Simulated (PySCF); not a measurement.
Species: C3H11NOSi2.
Numbering: `[OH:1][Si@@H:2]1[CH2:3][SiH2:4][CH2:5][CH2:6][NH:7]1`

Geometry (GFN2-xTB, Å), atoms numbered from 1 in this order:
```xyz
18
C3H11NOSi2 angstrom
O      1.046   -2.406    1.554
Si     0.990   -1.139    0.529
C      0.819    0.562    1.354
Si     0.210    1.816    0.077
C     -1.245    0.972   -0.809
C     -0.843   -0.357   -1.445
N     -0.416   -1.323   -0.451
H      0.326   -2.567    2.159
H      2.288   -1.295   -0.130
H      0.107    0.509    2.177
H      1.766    0.874    1.788
H      1.265    2.118   -0.902
H     -0.249    3.067    0.698
H     -1.652    1.613   -1.591
H     -2.053    0.782   -0.102
H     -0.053   -0.173   -2.189
H     -1.702   -0.776   -1.981
H     -0.612   -2.268   -0.746
```

Definitions: NICS(0) = −σiso at the ring centroid; NICS(1) = −σiso and NICS(1)zz = −σzz at ±1 Å along the ring normal z. Level: GIAO PBE0/pcSseg-1 (PySCF, non-relativistic, gas phase) on the GFN2-xTB geometry, one conformer.

Ring bond lengths (Å), with Mayer bond orders in brackets: Si2–C3 1.898 (0.86), C3–Si4 1.891 (0.93), Si4–C5 1.901 (0.91), C5–C6 1.527 (1.03), C6–N7 1.451 (0.97), N7–Si2 1.724 (0.99).

Task: Give the NICS values of each ring in ppm.

Result: 
| ring | type | NICS(0) | NICS(1), two faces | NICS(1)zz, two faces | rms pucker (Å) | centre to ring atoms, mean (Å) |
| --- | --- | --- | --- | --- | --- | --- |
| Si2–C3–Si4–C5–C6–N7 | 6-membered ring with N and 2 Si; formal bonds all single | -2.4 | -1.9 / -1.5 | 4.9 / 2.2 | 0.26 | 1.67 |

Task: What do they say, and how far can they be read as aromaticity?

Result: 
- Si2–C3–Si4–C5–C6–N7: mean NICS(1)zz 3.6 ppm, deshielded. Si2, C3, Si4, C5, C6 have four or more neighbours, and the NICS criterion for π rings isn't applied.

Task: At the second NICS(1) probe listed for ring Si2–C3–Si4–C5–C6–N7, 1 Å off the ring, what do the in-plane components average?

Result: The isotropic value is a third of the trace: (3 × -1.5 − (2.2))/2 = -3.4 ppm.

Task: Give the inner angles of the rings and the Hirshfeld charges of the ring atoms.

Result: 
- Si2–C3–Si4–C5–C6–N7: Si2 105.6° (+0.428 e), C3 109.3° (-0.259 e), Si4 105.5° (+0.336 e), C5 112.3° (-0.166 e), C6 111.8° (-0.022 e), N7 123.9° (-0.252 e); sum 668.4° against 720° for a flat convex ring.

Task: How shielded are the nuclei of the rings and their hydrogens (means over atoms taken as equivalent)?

Result: 
```json
{"atoms": "Si2", "environment": "oxygen-bound silicon", "σ isotropic (ppm)": "368.3", "principal values of the symmetric part, first atom (ppm)": "332.9, 368.8, 403.2"}
{"atoms": "C3", "environment": "sp3 carbon bound to silicon", "σ isotropic (ppm)": "187.9", "principal values of the symmetric part, first atom (ppm)": "178.2, 189.2, 196.3"}
{"atoms": "Si4", "environment": "SiH2 silicon", "σ isotropic (ppm)": "393.1", "principal values of the symmetric part, first atom (ppm)": "363.5, 383.9, 431.8"}
{"atoms": "C5", "environment": "sp3 carbon bound to silicon", "σ isotropic (ppm)": "171.4", "principal values of the symmetric part, first atom (ppm)": "150.4, 180.6, 183.3"}
{"atoms": "C6", "environment": "sp3 carbon bound to nitrogen", "σ isotropic (ppm)": "143.7", "principal values of the symmetric part, first atom (ppm)": "123.5, 143.8, 163.9"}
{"atoms": "N7", "environment": "silicon-bound nitrogen", "σ isotropic (ppm)": "216.6", "principal values of the symmetric part, first atom (ppm)": "188.0, 224.6, 237.1"}
{"atoms": "H9", "environment": "Si–H hydrogen", "σ isotropic (ppm)": "26.68", "principal values of the symmetric part, first atom (ppm)": "23.3, 24.3, 32.4"}
{"atoms": "H10", "environment": "methylene hydrogen", "σ isotropic (ppm)": "31.88", "principal values of the symmetric part, first atom (ppm)": "28.0, 29.1, 38.5"}
{"atoms": "H11", "environment": "methylene hydrogen", "σ isotropic (ppm)": "31.84", "principal values of the symmetric part, first atom (ppm)": "27.1, 28.5, 39.9"}
{"atoms": "H12", "environment": "Si–H hydrogen", "σ isotropic (ppm)": "27.47", "principal values of the symmetric part, first atom (ppm)": "24.5, 25.3, 32.6"}
{"atoms": "H13", "environment": "Si–H hydrogen", "σ isotropic (ppm)": "27.18", "principal values of the symmetric part, first atom (ppm)": "23.4, 24.9, 33.3"}
{"atoms": "H14", "environment": "methylene hydrogen", "σ isotropic (ppm)": "31.01", "principal values of the symmetric part, first atom (ppm)": "26.2, 28.3, 38.6"}
{"atoms": "H15", "environment": "methylene hydrogen", "σ isotropic (ppm)": "30.76", "principal values of the symmetric part, first atom (ppm)": "27.6, 28.4, 36.4"}
{"atoms": "H16", "environment": "methylene hydrogen", "σ isotropic (ppm)": "28.33", "principal values of the symmetric part, first atom (ppm)": "23.6, 27.4, 34.0"}
```

The list is cut; further classes of hydrogen are left out.

Time: 34 s of wall time; peak memory 0.86 GiB. Hardware: Arm Neoverse V1, one thread, no GPU (shared host). This is the whole shielding run at PBE0/pcSseg-1, SCF included.
